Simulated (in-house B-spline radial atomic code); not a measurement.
Whole-atom quantities along the 33-electron series, configuration 1s2 2s2 2p6 3s2 3p6 3d10 4s2 4p1/2(2) 4p3/2(1). Breit and QED terms are first order and not part of the total energy; the density at the nucleus is averaged over the nuclear charge. Computed with an all-electron radial atomic-structure program (B-spline basis): Dirac-Hartree-Fock, jj configuration that fills j = l - 1/2 first, finite nuclei.

| ion | Z | E/Z² (Eh) | Σ<r²> (bohr²) | n(0)/Z³ (bohr⁻³) | Lamb diamagnetic shielding (ppm) | repulsion over attraction | Breit energy (eV) | self-energy (eV) | vacuum polarisation (eV) |
| --- | --- | --- | --- | --- | --- | --- | --- | --- | --- |
| Er35+ | 68 | -2.6798 | 2.1412 | 2.5859 | 7506.41 | 0.091076 | 334.94 | 277.01 | -45.867 |
| Tm36+ | 69 | -2.6924 | 2.0537 | 2.6879 | 7655.73 | 0.089738 | 351.92 | 292.59 | -49.148 |
| Yb37+ | 70 | -2.7049 | 1.9712 | 2.7775 | 7806.54 | 0.088429 | 369.51 | 308.87 | -52.618 |
| Lu38+ | 71 | -2.7173 | 1.8934 | 2.8753 | 7959 | 0.087148 | 387.73 | 325.88 | -56.309 |
| Hf39+ | 72 | ? | ? | ? | ? | ? | ? | ? | ? |
| Ta40+ | 73 | -2.742 | 1.7503 | 3.1114 | 8269.19 | 0.084662 | 426.1 | 362.23 | -64.42 |
| W41+ | 74 | -2.7543 | 1.6844 | 3.2342 | 8426.98 | 0.083456 | 446.29 | 381.63 | -68.854 |
| Re42+ | 75 | -2.7665 | 1.622 | 3.3659 | 8586.68 | 0.082274 | 467.17 | 401.9 | -73.566 |
| Os43+ | 76 | -2.7787 | 1.5627 | 3.4957 | 8748.3 | 0.081114 | 488.76 | 423.06 | -78.561 |
| Ir44+ | 77 | -2.7909 | 1.5065 | 3.6452 | 8912.05 | 0.079976 | 511.07 | 445.16 | -83.883 |
| Pt45+ | 78 | -2.8031 | 1.453 | 3.7942 | 9077.88 | 0.078859 | 534.12 | 468.23 | -89.524 |
| Au46+ | 79 | -2.8152 | 1.4021 | 3.9552 | 9245.96 | 0.077762 | 557.94 | 492.31 | -95.523 |
| Hg47+ | 80 | ? | ? | ? | ? | ? | ? | ? | ? |
| Tl48+ | 81 | -2.8396 | 1.3075 | 4.2986 | 9589.12 | 0.075626 | 607.95 | 543.74 | -108.66 |
| Pb49+ | 82 | -2.8519 | 1.2635 | 4.4826 | 9764.39 | 0.074586 | 634.18 | 571.16 | -115.84 |
| Bi50+ | 83 | -2.8641 | 1.2215 | 4.6788 | 9942.29 | 0.073562 | 661.26 | 599.79 | -123.48 |
| Po51+ | 84 | -2.8764 | 1.1813 | 4.8772 | 10122.8 | 0.072556 | 689.2 | 629.67 | -131.58 |
| At52+ | 85 | -2.8888 | 1.1429 | 5.1144 | 10306.4 | 0.071564 | 718.05 | 660.86 | -140.24 |
| Rn53+ | 86 | -2.9011 | 1.1062 | 5.2859 | 10492.4 | 0.070591 | 747.77 | 693.38 | -149.28 |
| Fr54+ | 87 | -2.9136 | 1.0711 | 5.5352 | 10681.9 | 0.06963 | 778.47 | 727.35 | -159.04 |
| Ra55+ | 88 | -2.9261 | 1.0374 | 5.7879 | 10874.6 | 0.068683 | 810.13 | 762.84 | -169.39 |
| Ac56+ | 89 | ? | ? | ? | ? | ? | ? | ? | ? |
| Th57+ | 90 | -2.9515 | 0.9742 | 6.3312 | 11270.1 | 0.06683 | 876.48 | 838.61 | -192.1 |
| Pa58+ | 91 | -2.9644 | 0.94449 | 6.7013 | 11474.1 | 0.065919 | 911.28 | 879.09 | -204.76 |
| U59+ | 92 | -2.9772 | 0.91597 | 6.9331 | 11680.3 | 0.065027 | 947.06 | 921.36 | -217.79 |
| Np60+ | 93 | -2.9904 | 0.88855 | 7.3697 | 11892.5 | 0.064137 | 984.09 | 965.65 | -232.22 |

Fill in the row of Hf39+.

E/Z² (Eh): -2.7297; Σ<r²> (bohr²): 1.8198; n(0)/Z³ (bohr⁻³): 2.9926; Lamb diamagnetic shielding (ppm): 8113.23; repulsion over attraction: 0.085892; Breit energy (eV): 406.59; self-energy (eV): 343.65; vacuum polarisation (eV): -60.244.

Fill in the row of Hg47+.

E/Z² (Eh): -2.8274; Σ<r²> (bohr²): 1.3537; n(0)/Z³ (bohr⁻³): 4.1197; Lamb diamagnetic shielding (ppm): 9416.32; repulsion over attraction: 0.076685; Breit energy (eV): 582.55; self-energy (eV): 517.47; vacuum polarisation (eV): -101.89.

Fill in the row of Ac56+.

E/Z² (Eh): -2.9388; Σ<r²> (bohr²): 1.0051; n(0)/Z³ (bohr⁻³): 6.0985; Lamb diamagnetic shielding (ppm): 11071; repulsion over attraction: 0.067748; Breit energy (eV): 842.83; self-energy (eV): 799.91; vacuum polarisation (eV): -180.51.

With what power of Z does the column «Σ<r²> (bohr²)» change over this range?

A fit of the logarithm of its size against log Z from Z = 68 to 93 has slope -2.80. Unscreened non-relativistic hydrogenic orbitals would give -2.

Timing: 26 timed runs behind this needed 0.31 to 1 s of wall time each (median 0.49 s), on one thread (processor not recorded).
